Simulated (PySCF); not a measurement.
Steps of a relaxation of Ra(NH2)2

Ra(NH2)2 (singlet; a saddle point, relaxed within its symmetry). PySCF 2.14.0, RKS TPSS, Ra CRENBL with ECP78, N def2-SVP, H def2-SVP; non-relativistic Hamiltonian with scalar-relativistic core potentials where named; density fitting; no spin-orbit coupling. Origin of the start: template. Columns: position (Å) and force (eV/Å). Energies are counted from the last step; some of the 5 steps are shown. Forces carry noise of the integration grid, about 0.01 to 0.03 eV/Å.

Run from Python with OMP_NUM_THREADS=2. Where DIIS fails, smearing, a level shift and second-order steps follow.
It took 11 s on 2 threads of Intel(R) Xeon(R) 6975P-C (Granite Rapids) (shared host), from the converged density of the start.

```xyz
7
step 0  E = 0.104 eV
Ra    0.0000    0.0000    0.0000     0.00    0.00    0.00
N     0.0000    0.0000    2.6010     0.00    0.00   -1.34
H     0.5869    0.5869    3.1910     0.07    0.07    0.77
H    -0.5869   -0.5869    3.1910    -0.07   -0.07    0.77
N     0.0000    0.0000   -2.6010     0.00    0.00    1.34
H     0.5869   -0.5869   -3.1910     0.07   -0.07   -0.77
H    -0.5869    0.5869   -3.1910    -0.07    0.07   -0.77
```

```xyz
7
step 1  E = 0.025 eV
Ra    0.0000    0.0000    0.0000     0.00    0.00    0.00
N     0.0000    0.0000    2.5953     0.00    0.00   -0.44
H     0.5772    0.5772    3.2231    -0.04   -0.04    0.32
H    -0.5772   -0.5772    3.2231     0.04    0.04    0.32
N     0.0000    0.0000   -2.5953     0.00    0.00    0.44
H     0.5772   -0.5772   -3.2231    -0.04    0.04   -0.32
H    -0.5772    0.5772   -3.2231     0.04   -0.04   -0.32
```

```xyz
7
step 3  E = 0.001 eV
Ra    0.0000    0.0000    0.0000     0.00    0.00    0.00
N     0.0000    0.0000    2.6022     0.00    0.00    0.08
H     0.5643    0.5643    3.2622     0.00    0.00    0.00
H    -0.5643   -0.5643    3.2622     0.00    0.00    0.00
N     0.0000    0.0000   -2.6022     0.00    0.00   -0.08
H     0.5643   -0.5643   -3.2622     0.00    0.00    0.00
H    -0.5643    0.5643   -3.2622     0.00    0.00    0.00
```

**Question.** Where does the relaxation end?

**Answer.** It converges at step 4 in D2d:
```xyz
7
step 4  E = 0
Ra    0.0000    0.0000    0.0000
N     0.0000    0.0000    2.6104
H     0.5645    0.5645    3.2697
H    -0.5645   -0.5645    3.2697
N     0.0000    0.0000   -2.6104
H     0.5645   -0.5645   -3.2697
H    -0.5645    0.5645   -3.2697
```

**Question.** How did the contacts change?

**Answer.** 
| contact | start (Å) | end (Å) |
| --- | --- | --- |
| Ra1–N2 (NH2) | 2.601 | 2.610 |
| Ra1–N5 (NH2) | 2.601 | 2.610 |
